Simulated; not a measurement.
Values are calculated unless marked as measured or tabulated.
Species: neutral roentgenium. Configuration: [Rn] 5f12 6d10 7s1 7p2 (a chosen configuration; the ground configuration is not known).

Level of theory: scalar-relativistic Kohn-Sham, PBE, spin-polarised, spherical densities, finite nucleus; open shells are filled with parallel spins first (spin-orbit coupling, left out, can overturn this in heavy ions); Fermi nuclear charge, rms radius 6.05 fm (estimated from 0.836 A^(1/3) + 0.57 fm) (a radial shooting solver on a logarithmic mesh with Libxc functionals).

Energy parts (eV):
| part | energy |
|---|---|
| total | -1245626.97 |
| kinetic | 1635447.35 |
| electron-nucleus | -3305855.69 |
| Hartree | 442998.17 |
| exchange-correlation | -18216.79 |

Orbitals (lengths in bohr, moments of r in powers of bohr; r(max) is where P^2 peaks):
| orbital | occ. | eigenvalue (eV) | r(max) |
|---|---|---|---|
| 1s up | 1 | -187505.2 | 0.005403 |
| 1s down | 1 | -187505.2 | 0.005403 |
| 2s up | 1 | -38013.12 | 0.03492 |
| 2s down | 1 | -38013.09 | 0.03492 |
| 2p up | 3 | -28758.39 | 0.03224 |
| 2p down | 3 | -28758.34 | 0.03224 |
| 3s up | 1 | -10175.75 | 0.1010 |
| 3s down | 1 | -10175.20 | 0.1010 |
| 3p up | 3 | -7703.310 | 0.1093 |
| 3p down | 3 | -7702.695 | 0.1092 |
| 3d up | 5 | -6171.012 | 0.09051 |
| 3d down | 5 | -6170.510 | 0.09050 |
| 4s up | 1 | -2903.273 | 0.2238 |
| 4s down | 1 | -2902.901 | 0.2238 |
| 4p up | 3 | -2102.724 | 0.2499 |
| 4p down | 3 | -2102.423 | 0.2499 |
| 4d up | 5 | -1519.549 | 0.2526 |
| 4d down | 5 | -1519.206 | 0.2526 |
| 4f up | 7 | -974.3140 | 0.2130 |
| 4f down | 7 | -973.7775 | 0.2130 |
| 5s up | 1 | -758.8966 | 0.4466 |
| 5s down | 1 | -757.4618 | 0.4464 |
| 5p up | 3 | -492.7298 | 0.5103 |
| 5p down | 3 | -490.9705 | 0.5101 |
| 5d up | 5 | -280.4633 | 0.5609 |
| 5d down | 5 | -278.5909 | 0.5606 |
| 6s up | 1 | -143.0157 | 0.8816 |
| 6s down | 1 | -141.7486 | 0.8827 |
| 5f up | 7 | -84.9586 | 0.6196 |
| 5f down | 5 | -83.1728 | 0.6194 |
| 6p up | 3 | -69.5939 | 1.063 |
| 6p down | 3 | -68.7855 | 1.066 |
| 6d up | 5 | -15.0975 | 1.365 |
| 6d down | 5 | -14.2288 | 1.362 |
| 7s up | 1 | -13.8912 | 2.023 |
| 7s down | 0 | -12.4065 | 2.004 |
| 7p up | 2 | -3.5248 | 2.985 |

The highest occupied level is 7p up at -3.525 eV. The configuration is held as typed, so some empty levels lie below it. The electron density at the nucleus is 3.697e+07 e/bohr^3 (large components only). Spin moment in Bohr magnetons: 5. Summed over all electrons, <r^2> = 95.81 bohr^2, which gives a Langevin (diamagnetic) susceptibility term of -75.9 x 10^-6 cm^3/mol. The spin density at the nucleus is 1839 e/bohr^3 (1s 4, 2s -3, 3s -41, 4s 39, 5s -95, 6s 102, 7s 1834).

Run time: the run behind this took 0.38 s on one thread (processor not recorded).
